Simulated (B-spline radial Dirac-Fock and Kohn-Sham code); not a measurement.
# The L3 (2p3/2) hole of einsteinium ions: width and yield against charge

Model: independent-particle radiative and Coulomb Auger rates from relativistic LDA hole-state orbitals, with Dirac-Fock energies. Program: a radial B-spline solver. Tabulated ground configurations, configuration averages; single configurations, so decays that open only by mixing (as 1s 2s² with 1s 2p² in Be-like ions) are missing and such tiny yields are far too low.

| ion | configuration | radiative (eV) | non-radiative (eV) | yield |
| --- | --- | --- | --- | --- |
| Es | [Rn] 5f11 7s2 | 5.04 | 4.98 | 0.503 |
| Es⁺ | [Rn] 5f11 7s1 | 5.04 | 4.98 | 0.503 |
| Es²⁺ | [Rn] 5f11 | 5.04 | 4.98 | 0.503 |
| Es³⁺ | [Rn] 5f10 | 5.04 | 4.99 | 0.503 |
| Es⁴⁺ | [Rn] 5f9 | 5.04 | 4.99 | 0.502 |
| Es⁵⁺ | [Rn] 5f8 | 5.04 | 4.99 | 0.502 |
| Es⁶⁺ | [Rn] 5f7 | 5.04 | 5.00 | 0.502 |
| Es⁷⁺ | [Rn] 5f6 | 5.05 | 5.00 | 0.502 |

Values without a named source are computed, but for edge energies of neutral atoms, which are taken from tables.
